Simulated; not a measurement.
U VII, 86 electrons, occupied as [Rn].

Method: Dirac Kohn-Sham, relativistic LDA (MacDonald-Vosko exchange, VWN5 correlation), spin-unpolarised, spherical densities, finite nucleus; Fermi nuclear charge, rms radius 5.8571 fm; computed with a radial shooting solver on a logarithmic mesh with Libxc functionals.

Energy parts (hartree):
total: -27976.7671
kinetic: 34045.9233
electron-nucleus: -71840.0203
Hartree: 10210.5686
exchange-correlation: -393.2388

Orbitals (lengths in bohr, moments of r in powers of bohr; <r^-3> diverges for s and p1/2):
| orbital | occ. | eigenvalue (hartree) | <r> | <r^-3> | <r^2> | <1/r> | small-component weight |
|---|---|---|---|---|---|---|---|
| 1s1/2 | 2 | -4219.362 | 0.01373 | - | 0.0002648 | 121.7 | 1.26e-01 |
| 2s1/2 | 2 | -791.1332 | 0.05683 | - | 0.003897 | 30.78 | 2.98e-02 |
| 2p1/2 | 2 | -764.0851 | 0.04600 | - | 0.002683 | 30.75 | 2.99e-02 |
| 2p3/2 | 4 | -625.6796 | 0.05617 | 34950 | 0.003845 | 22.71 | 2.54e-02 |
| 3s1/2 | 2 | -201.9914 | 0.1478 | - | 0.02517 | 11.22 | 1.02e-02 |
| 3p1/2 | 2 | -189.4752 | 0.1388 | - | 0.02258 | 11.13 | 1.02e-02 |
| 3p3/2 | 4 | -157.5454 | 0.1571 | 8673 | 0.02868 | 9.005 | 8.85e-03 |
| 3d3/2 | 4 | -137.3823 | 0.1353 | 1548 | 0.02149 | 8.916 | 8.75e-03 |
| 3d5/2 | 6 | -130.8582 | 0.1407 | 1193 | 0.02311 | 8.483 | 8.41e-03 |
| 4s1/2 | 2 | -53.52927 | 0.3212 | - | 0.1167 | 4.816 | 3.72e-03 |
| 4p1/2 | 2 | -47.84618 | 0.3193 | - | 0.1162 | 4.710 | 3.62e-03 |
| 4p3/2 | 4 | -39.50160 | 0.3557 | 2289 | 0.1438 | 3.973 | 3.10e-03 |
| 4d3/2 | 4 | -30.34253 | 0.3521 | 383.6 | 0.1429 | 3.798 | 2.89e-03 |
| 4d5/2 | 6 | -28.79730 | 0.3631 | 287.7 | 0.1517 | 3.646 | 2.77e-03 |
| 4f5/2 | 6 | -16.70643 | 0.3519 | 71.19 | 0.1451 | 3.383 | 2.43e-03 |
| 4f7/2 | 8 | -16.30161 | 0.3573 | 66.64 | 0.1494 | 3.326 | 2.38e-03 |
| 5s1/2 | 2 | -14.04925 | 0.6678 | - | 0.4985 | 2.147 | 1.21e-03 |
| 5p1/2 | 2 | -11.82245 | 0.6935 | - | 0.5399 | 2.038 | 1.12e-03 |
| 5p3/2 | 4 | -9.81464 | 0.7705 | 550.4 | 0.6658 | 1.768 | 9.38e-04 |
| 5d3/2 | 4 | -6.51019 | 0.8561 | 77.24 | 0.8303 | 1.556 | 7.55e-04 |
| 5d5/2 | 6 | -6.20390 | 0.8822 | 57.33 | 0.8814 | 1.501 | 7.17e-04 |
| 5f5/2 | 0 | -2.66660 | 1.199 | 7.936 | 1.674 | 1.078 | 3.94e-04 |
| 5f7/2 | 0 | -2.62322 | 1.217 | 7.371 | 1.725 | 1.060 | 3.83e-04 |
| 6s1/2 | 2 | -4.19286 | 1.398 | - | 2.172 | 0.9603 | 3.37e-04 |
| 6p1/2 | 2 | -3.47718 | 1.517 | - | 2.560 | 0.8770 | 2.88e-04 |
| 6p3/2 | 4 | -3.05362 | 1.678 | 116.4 | 3.130 | 0.7767 | 2.41e-04 |
| 7s1/2 | 0 | -1.82192 | 2.691 | - | 8.007 | 0.4890 | 1.16e-04 |

The highest occupied level is 6p3/2 at -83.093 eV. The density falls to 0.001 e/bohr^3 at r = 3.19 bohr. Summed over all electrons, <r^2> = 40.39 bohr^2, which gives a Langevin (diamagnetic) susceptibility term of -32 x 10^-6 cm^3/mol. For comparison, the ionisation energy in NIST's Atomic Spectra Database is 89 eV (theoretical). In exact Kohn-Sham theory the highest level is minus the ionisation energy, but local and semilocal functionals leave it too shallow, through self-interaction and a potential that decays too fast; potentials with the right tail come closer.

Timing: the calculation behind this took 0.19 s (wall time) on one thread (processor not recorded).
